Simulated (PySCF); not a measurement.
## What went wrong, or what changed?

The sound run of [Dy(ox)]+ (singlet in the valence; each metal's 4f electrons, 9 of them, lie in its core potential, out of spins and levels) uses PySCF 2.14.0, RKS BP86, Dy lcecp-1-SVP with ECP55, O def2-SVP, C def2-SVP; non-relativistic Hamiltonian with scalar-relativistic core potentials where named; density fitting; no spin-orbit coupling, grid (50, 194), threshold 1e-8 and 55 cycles at the relaxed geometry. This run, with dm0 from free metal ions and neutral atoms, differs:

```python
mol = gto.M(atom='''
Dy     0.00000     0.00000    -0.74560
O      1.26861    -0.00000     0.80956
O     -1.26861     0.00000     0.80956
C      0.79372    -0.00000     2.12734
C     -0.79372     0.00000     2.12734
O      1.47088    -0.00000     3.10468
O     -1.47088     0.00000     3.10468''',
    basis={'Dy': 'lcecp-1-SVP', 'O': 'def2-SVP', 'C': 'def2-SVP'},
    ecp={'Dy': 'lcecp-1-SVP'},
    charge=1, spin=0)
mf = dft.RKS(mol, xc='B88,P86')
mf.grids.atom_grid = (50, 194)  # f atoms: unpruned, at least (60, 302)
mf = mf.density_fit()  # fitting sets: Dy AutoAux, O def2-universal-JKFIT, C def2-universal-JKFIT
mf.conv_tol = 1e-08; mf.max_cycle = 3
mf.kernel(dm0)
```

Task: What was changed, and how did it end?

Result: The cycle limit was cut. The SCF did not converge. These settings are unsound on purpose: the numbers aren't the compound's.
```
init E= -414.795325571828
cycle= 1 E= -413.29328913928  delta_E=  1.5  |g|= 1.64  |ddm|= 3.55
cycle= 2 E= -400.087237064412  delta_E= 13.2  |g|= 6.72  |ddm|= 6.89
cycle= 3 E= -413.303511696792  delta_E= -13.2  |g|= 1.44  |ddm|= 6.36
SCF not converged.
```

Run from Python with OMP_NUM_THREADS=2; the lines above give its settings.
It took 1.4 s on 2 threads of Arm Neoverse V1, on a shared host.

An lcecp potential fixes the number of 4f electrons, so in runs with it no electron can move into or out of that shell.
